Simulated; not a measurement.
Fractional charge and spin in the 7s shell of hassium: the spin-up occupation runs from 0 to 1 and the spin-down occupation from 0 to 1; the fullest corner is Hs, [Rn] 5f14 6d(up 3, down 3) 7s(up 1, down 1). All-electron calculation, scalar-relativistic Kohn-Sham, r2SCAN, spin-polarised, spherical densities, finite nucleus; meta-GGA in the generalised Kohn-Sham scheme; Fermi nuclear charge, rms radius of each element as measured or else 0.836 A^(1/3) + 0.57 fm. Program: a radial shooting solver on a logarithmic mesh with Libxc functionals. Energy (eV) above the fullest corner. The planes named below are the two flat planes that join the four corners, with an edge along up + down = one added electron.

\begin{tabular}{lrrr}
down \ up & 0 & 0.5 & 1 \\ \hline
0 & 30.210 & 19.778 & 11.076 \\
0.5 & 19.778 & 11.427 & 4.741 \\
1 & 11.076 & 4.741 & 0.000 \\
\end{tabular}

Corners above the fullest one (they belong to Hs+ and the next ion): (up 1, down 0) 11.076 eV, (up 0, down 1) 11.076 eV, (up 0, down 0) 30.210 eV. With half an added electron in each spin the energy lies 0.351 eV from the planes, and with half an added electron in spin up alone -0.865 eV. The planes are only a guide here: the flat-plane condition holds for ground states with one frontier orbital, while this shell lies below other occupied shells, so the corners above the fullest one are inner-hole states and not the ground states of those ions.

Cost: 6 timed runs behind this took 0.49 to 0.58 s of wall time each (median 0.49 s), on one thread (processor not recorded).
